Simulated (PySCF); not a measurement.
Computed spectra and the visible range. Vertical TDDFT excitations of isolated species (PySCF; the level stands beside each; core orbitals frozen in the response), one conformer each, no solvent. Atoms past krypton carry core potentials; spin–orbit coupling is left out.

1. `N#C[SiH2]CCCl`
2. `[NH]=[Mo]([Cl])([Cl])([Cl])[Cl]`
3. `CC(=O)[C@@H]1CCOBO1`
4. `FC(F)(F)[Si@@H]1CCCN1`
5. `CC1=CP=C(F)C=C1`
6. `CC[Si@H]([SiH3])OC`

For which of them does the calculation put a singlet between 380 and 750 nm?

2.

1. (B3LYP/def2-SVPD on a GFN2-xTB geometry) 180 nm (f 0.008); 178 nm (f 0.017); 174 nm (f 0.001); 172 nm (f 0.002); 171 nm (f 0.001).
2. (B3LYP/def2-SVPD on a PBE0-D3(BJ)/def2-SVP geometry) 557 nm (f 0.000); 513 nm (f 0.004); 510 nm (f 0.004); 497 nm (f 0.000); 435 nm (f 0.085 summed over 2 states). 6 computed singlets (S1 to S6) lie in the visible range (380 to 750 nm), the largest f among them at 435 nm, f = 0.043; light of that wavelength is violet to blue, and its complementary colour is yellow-green to yellow; a Tamm–Dancoff triplet lies at 574 nm, without intensity as long as spin–orbit coupling is left out.
3. (CAM-B3LYP/def2-SVPD on a PBE0-D3(BJ)/def2-SVP geometry) 283 nm (f 0.000); 175 nm (f 0.017); 169 nm (f 0.008); 163 nm (f 0.017); 161 nm (f 0.026).
4. (CAM-B3LYP/def2-SVPD on a PBE0-D3(BJ)/def2-SVP geometry) 197 nm (f 0.008); 185 nm (f 0.008); 168 nm (f 0.001); 162 nm (f 0.010); 158 nm (f 0.009).
5. (PBE0/def2-SVPD on a PBE0-D3(BJ)/def2-SVP geometry) 272 nm (f 0.029); 242 nm (f 0.018); 241 nm (f 0.066); 215 nm (f 0.001); 210 nm (f 0.330).
6. (wB97X-D/def2-SVPD on a PBE0-D3(BJ)/def2-SVP geometry) 188 nm (f 0.015); 173 nm (f 0.050); 170 nm (f 0.011); 163 nm (f 0.005); 159 nm (f 0.168).

Wall-clock times: TDDFT B3LYP/def2-SVPD (2 runs, 7 to 12 atoms), 13 to 19 s each; TDDFT wB97X-D/def2-SVPD (18 atoms), 3.8 min; TDDFT PBE0/def2-SVPD (14 atoms), 4.1 min; TDDFT CAM-B3LYP/def2-SVPD (2 runs, 17 to 18 atoms), 3.6 to 5.1 min each. They ran on one thread of various AMD EPYC and Arm Neoverse processors (where recorded). The times give a sense of scale, and aren't a controlled comparison. Some hosts were shared with other jobs, which can slow a run.
